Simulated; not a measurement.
Species: [Ir(H2O)6]3+ (charge 3, multiplicity 1).

### Question
Give a relaxed geometry from r2SCAN-D4/def2-SVP.

### Answer
Several could match; the one computed here: the end point of this relaxation (other conformers can exist).
Z-matrix (Å, degrees):
```
Ir
O 1 2.0719
H 2 0.9805 1 124.57
H 2 0.9823 3 107.14 1 -144.25
O 1 2.0720 4 162.17 2 177.74
H 5 0.9806 1 124.62 4 -69.29
H 5 0.9822 6 107.17 1 -144.39
O 1 2.0720 2 96.99 3 -58.58
H 8 0.9805 1 124.53 2 -58.65
H 8 0.9823 9 107.15 1 -144.38
O 1 2.0720 2 83.85 3 122.38
H 11 0.9806 1 124.67 2 -153.66
H 11 0.9823 12 107.16 1 -144.45
O 1 2.0720 2 95.27 3 25.87
H 14 0.9806 1 124.57 2 25.87
H 14 0.9823 15 107.15 1 -144.32
O 1 2.0722 2 83.87 3 -153.16
H 17 0.9807 1 124.56 2 122.52
H 17 0.9823 18 107.14 1 -144.35
```
